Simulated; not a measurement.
Reactions of C₂H₇BFNSi (`C=C([SiH3])NBF`).

Calculated with an electronic-structure code (gas phase, PBE0-D4/def2-TZVP geometries, no zero-point term in ΔE). CCSD(T)/CBS is the MP2 limit (def2-TZVPP, def2-QZVPP) plus CCSD(T) − MP2 in def2-TZVPP, frozen cores. This one scheme is used for every species. One conformer a species, not always the lowest.

Question: Order these by ΔE at CCSD(T)/CBS, lowest first. (Estimate.)
A. `C=C([SiH3])NBF` → `B/C=C\[SiH](N)F`
B. `C=C([SiH3])NBF` + CH₃OH → `COBF` + `C=C(N)[SiH3]`
C. `C=C([SiH3])NBF` + silanol → `C=C([SiH3])[SiH2]O` + `NBF`
D. `C=C([SiH3])NBF` → `B[SiH](F)CC=N`

Answer: C (-14.0 kcal/mol), B (-4.0 kcal/mol), A (+2.1 kcal/mol), D (+37.9 kcal/mol).

Largest T1 diagnostic: 0.013, for `C=C([SiH3])NBF`.

Wall-clock times of runs on species here: CCSD(T)/def2-TZVPP single point (9 runs), 3.1 s to 17 min each. They ran on 2 to 4 threads of various AMD EPYC and Arm Neoverse processors (where recorded). Some shared hosts; development build.
